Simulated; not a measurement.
CH4AlNO can be A, `N=[C](O)[AlH2]`, or B, `[NH2][Al]1[CH2][O]1`.

Isolated molecules relaxed with PBE0-D4/def2-TZVP; ΔE leaves out vibrations. CCSD(T)/CBS adds triple-zeta CCSD(T) − MP2 to the extrapolated MP2 energy (def2 sets, frozen cores). Functionals use def2-TZVPP. One conformer a species, not always the lowest.

Q: Which isomer does CCSD(T)/CBS put lower? Give the gap. (Best estimate.)

A: Computed: B, by 27.2 kcal/mol.

Q: Give E(B) − E(A) in kcal/mol with CCSD(T)/def2-TZVPP, ωB97M-V, HF/def2-TZVPP, PBE0-D4, B2PLYP, CCSD(T)/def2-SVP, BLYP-D4. (Estimate.)

A: The calculation gave: CCSD(T)/def2-TZVPP -25.6, ωB97M-V -25.6, HF/def2-TZVPP -18.9, PBE0-D4 -25.3, B2PLYP -26.1, CCSD(T)/def2-SVP -18.3, BLYP-D4 -22.6. None reverses the order clearly.

Q: Does the order hold for the free energy at 298.15 K (harmonic terms from PBE0-D4)? (Best estimate.)

A: the program gave: Yes: G(B) − G(A) = -23.0 kcal/mol, for one conformer each.

Largest T1 diagnostic: 0.015.

In def2-TZVPP, CCSD(T) changes the Hartree–Fock value by −6.7 kcal/mol (the triples alone add +0.2 kcal/mol) and MP2 changes it by −10.3 kcal/mol. Leaving LDA and LC-ωPBE aside and taking each functional with its dispersion term where it has one, the values, not all of them listed here, spread over 5.6 kcal/mol, from r2SCAN0-D4 to B97M-V. LDA lies −2.2 kcal/mol from PBE without D4.

Wall-clock times of runs on species here (8 atoms): BLYP-D4/def2-TZVPP single point (2 runs), 1.9 to 2 s each; PBE0-D4/def2-TZVPP single point (2 runs), 2.8 to 2.9 s each; wB97M-V/def2-TZVPP single point (2 runs), 11 s each; PBE0-D4/def2-TZVP vibrational analysis (2 runs), 96 to 99 s each. They ran on 2 threads of Arm Neoverse V1. The hosts were shared with other jobs. The program was a development build.
